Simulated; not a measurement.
The numbers below are computed, except where a source is named.
All-electron atom: Ac+ in [Rn] 6d0.5 7s1.5 (fractional occupations, a model configuration).

Code: a radial shooting solver on a logarithmic mesh with Libxc functionals. Model: Dirac Kohn-Sham, PBE, spin-unpolarised, spherical densities, finite nucleus; open shells fill j = l - 1/2 first; Fermi nuclear charge, rms radius 5.6697 fm.

Energy parts (eV):
| part | energy |
|---|---|
| total | -701326.13 |
| kinetic | 843601.05 |
| electron-nucleus | -1795705.90 |
| Hartree | 263028.69 |
| exchange-correlation | -12249.98 |

Orbitals (lengths in bohr, moments of r in powers of bohr; <r^-3> diverges for s and p1/2; r(max) is where P^2 peaks):
| orbital | occ. | eigenvalue (eV) | r(max) | <r^-3> | <r^2> | <r^4> | small-component weight |
|---|---|---|---|---|---|---|---|
| 1s1/2 | 2 | -106763.3 | 0.008617 | - | 0.0002874 | 2.337e-07 | 1.18e-01 |
| 2s1/2 | 2 | -19695.35 | 0.05105 | - | 0.004257 | 0.00003224 | 2.76e-02 |
| 2p1/2 | 2 | -18986.51 | 0.03672 | - | 0.002951 | 0.00001859 | 2.77e-02 |
| 2p3/2 | 4 | -15737.05 | 0.04527 | 31330 | 0.004120 | 0.00003335 | 2.38e-02 |
| 3s1/2 | 2 | -4915.215 | 0.1439 | - | 0.02752 | 0.001150 | 9.42e-03 |
| 3p1/2 | 2 | -4589.832 | 0.1334 | - | 0.02479 | 0.0009800 | 9.38e-03 |
| 3p3/2 | 4 | -3847.887 | 0.1504 | 7660 | 0.03097 | 0.001502 | 8.22e-03 |
| 3d3/2 | 4 | -3320.540 | 0.1160 | 1358 | 0.02335 | 0.0009602 | 8.11e-03 |
| 3d5/2 | 6 | -3167.443 | 0.1206 | 1065 | 0.02500 | 0.001087 | 7.81e-03 |
| 4s1/2 | 2 | -1225.698 | 0.3210 | - | 0.1288 | 0.02383 | 3.37e-03 |
| 4p1/2 | 2 | -1079.976 | 0.3172 | - | 0.1290 | 0.02448 | 3.27e-03 |
| 4p3/2 | 4 | -889.9320 | 0.3507 | 1980 | 0.1575 | 0.03630 | 2.82e-03 |
| 4d3/2 | 4 | -654.4672 | 0.3393 | 326.3 | 0.1587 | 0.03908 | 2.61e-03 |
| 4d5/2 | 6 | -619.2272 | 0.3491 | 249.2 | 0.1680 | 0.04368 | 2.50e-03 |
| 4f5/2 | 6 | -310.7050 | 0.3000 | 59.82 | 0.1665 | 0.05058 | 2.16e-03 |
| 4f7/2 | 8 | -301.8296 | 0.3043 | 56.21 | 0.1714 | 0.05346 | 2.11e-03 |
| 5s1/2 | 2 | -267.6088 | 0.6754 | - | 0.5719 | 0.4606 | 1.03e-03 |
| 5p1/2 | 2 | -212.6821 | 0.6979 | - | 0.6285 | 0.5672 | 9.44e-04 |
| 5p3/2 | 4 | -170.0714 | 0.7699 | 441.7 | 0.7697 | 0.8521 | 7.96e-04 |
| 5d3/2 | 4 | -89.7483 | 0.8439 | 58.17 | 1.015 | 1.578 | 6.11e-04 |
| 5d5/2 | 6 | -83.5769 | 0.8684 | 43.83 | 1.080 | 1.789 | 5.78e-04 |
| 6s1/2 | 2 | -46.6287 | 1.466 | - | 2.866 | 11.80 | 2.42e-04 |
| 6p1/2 | 2 | -31.3710 | 1.612 | - | 3.651 | 19.77 | 1.91e-04 |
| 6p3/2 | 4 | -24.6037 | 1.805 | 68.00 | 4.649 | 32.31 | 1.50e-04 |
| 7s1/2 | 1.5 | -8.9283 | 3.578 | - | 17.73 | 456.3 | 4.04e-05 |
| 6d3/2 | 0.5 | -8.0624 | 2.498 | 4.573 | 11.02 | 204.9 | 6.39e-05 |
| 6d5/2 | 0 | -7.5880 | 2.603 | 3.338 | 11.97 | 241.0 | 5.87e-05 |

The highest occupied level is 6d3/2 at -8.062 eV. The electron density at the nucleus is 4.846e+06 e/bohr^3. The density falls to 0.001 e/bohr^3 at r = 5.04 bohr. Summed over all electrons, <r^2> = 85.42 bohr^2, which gives a Langevin (diamagnetic) susceptibility term of -67.7 x 10^-6 cm^3/mol.

The calculation behind this took 0.19 s of wall time on one thread (processor not recorded).
